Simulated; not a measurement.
`CO[SiH](C)F` + `C#C[SiH](F)OC` → `CO[Si@H](F)C#C[Si@@H](F)OC` + CH₄  (formal exchange of groups at the Si–C bond)

Computed with an electronic-structure code on PBE0-D4/def2-TZVP structures; ΔE is electronic, products minus reactants. CCSD(T)/CBS is the MP2 limit (def2-TZVPP, def2-QZVPP) plus CCSD(T) − MP2 in def2-TZVPP, frozen cores. This one scheme is used for every species. Functionals use def2-TZVPP. One conformer a species, not always the lowest.

`CO[SiH](C)F`:

```xyz
12

C     1.330    1.347    0.988
O     0.659    0.666   -0.049
Si   -0.431   -0.522    0.176
C    -1.129   -0.982   -1.466
F     0.288   -1.800    0.824
H     1.746    2.270    0.580
H     0.650    1.605    1.808
H     2.148    0.741    1.388
H    -1.442   -0.095    1.177
H    -0.333   -1.292   -2.146
H    -1.649   -0.132   -1.912
H    -1.838   -1.807   -1.367
```

`C#C[SiH](F)OC`:

Cartesian coordinates in Å:
```
C -2.457 -0.677 -0.597
C -1.255 -0.762 -0.635
Si 0.562 -0.857 -0.736
F 1.005 -2.074 0.190
O 1.233 0.527 -0.235
C 0.907 1.242 0.939
H -3.520 -0.609 -0.562
H 1.041 -1.112 -2.101
H -0.177 1.313 1.074
H 1.345 0.762 1.818
H 1.317 2.248 0.846
```

`CO[Si@H](F)C#C[Si@@H](F)OC`:

Cartesian coordinates in Å:
```
C -1.065 -0.986 -3.191
O -0.523 0.316 -3.296
Si 0.512 1.017 -2.274
F 1.962 0.368 -2.379
C -0.033 0.764 -0.548
C -0.428 0.598 0.587
Si -0.984 0.382 2.314
F -1.743 -1.017 2.362
O 0.282 0.400 3.316
C 1.500 -0.300 3.154
H -0.334 -1.734 -3.509
H -1.936 -1.042 -3.845
H -1.378 -1.205 -2.165
H 0.606 2.439 -2.633
H -1.914 1.435 2.744
H 2.236 0.144 3.824
H 1.867 -0.226 2.125
H 1.375 -1.355 3.413
```

CH₄:

```xyz
5

C     0.000    0.000    0.000
H    -0.588    0.844    0.359
H     0.843    0.367   -0.585
H    -0.625   -0.638   -0.625
H     0.369   -0.573    0.850
```

**Question.** Is it downhill or uphill in electronic energy at CCSD(T)/CBS, and by how much? (An estimate is asked.)

**Answer.** Computed: Downhill: ΔE = -0.40 eV.

**Question.** What do these levels give: LDA (SPW92), revPBE-D4, BLYP-D4, r2SCANh-D4, PBE-QIDH, CCSD/CBS(def2)? (An estimate is asked.)

**Answer.** The calculation gave: LDA (SPW92) -0.33, revPBE-D4 -0.42, BLYP-D4 -0.46, r2SCANh-D4 -0.41, PBE-QIDH -0.39, CCSD/CBS(def2) -0.38 eV.

Largest T1 diagnostic among the species: 0.012.

At CCSD(T), def2-SVP lies −0.03 eV from the extrapolated value and def2-TZVPP −0.01 eV. Leaving LDA and LC-ωPBE aside and taking each functional with its dispersion term where it has one, the values, not all of them listed here, spread over 0.09 eV, from BLYP-D4 to ωB97M-V. LDA lies +0.05 eV from PBE without D4. The D4 term adds −0.04 eV with B3LYP and −0.03 eV with PBE0; it sums over pairs of atoms, weighted by their polarisabilities, and B3LYP, whose exchange is more repulsive, gets the larger term.

B3LYP here is the variant with VWN-RPA as its local correlation; programs differ in this.

Wall times of runs on species here (5 to 18 atoms): revPBE-D4/def2-TZVPP single point (4 runs), 0.25 to 24 s each on 2 to 4 threads, plus one NVIDIA H100 GPU for one of the runs; LC-wPBE/def2-TZVPP single point (3 runs), 2.7 to 28 s each on 4 threads, plus one NVIDIA H100 GPU for one of the runs; CCSD(T)/def2-QZVPP single point, 4.8 s on 2 threads; B97M-V/def2-TZVPP single point (4 runs), 1 to 36 s each on 2 to 4 threads, plus one NVIDIA H100 GPU for one of the runs; MP2/def2-QZVPP single point (3 runs), 23 to 35 s each on 4 threads, plus one NVIDIA H100 GPU for one of the runs; PBE0-D4/def2-TZVP vibrational analysis (3 runs), 1.7 s to 3.2 min each on 2 to 4 threads. The processor was Arm Neoverse V1 (where recorded). Some hosts and some GPUs were shared, and the program was a development build.
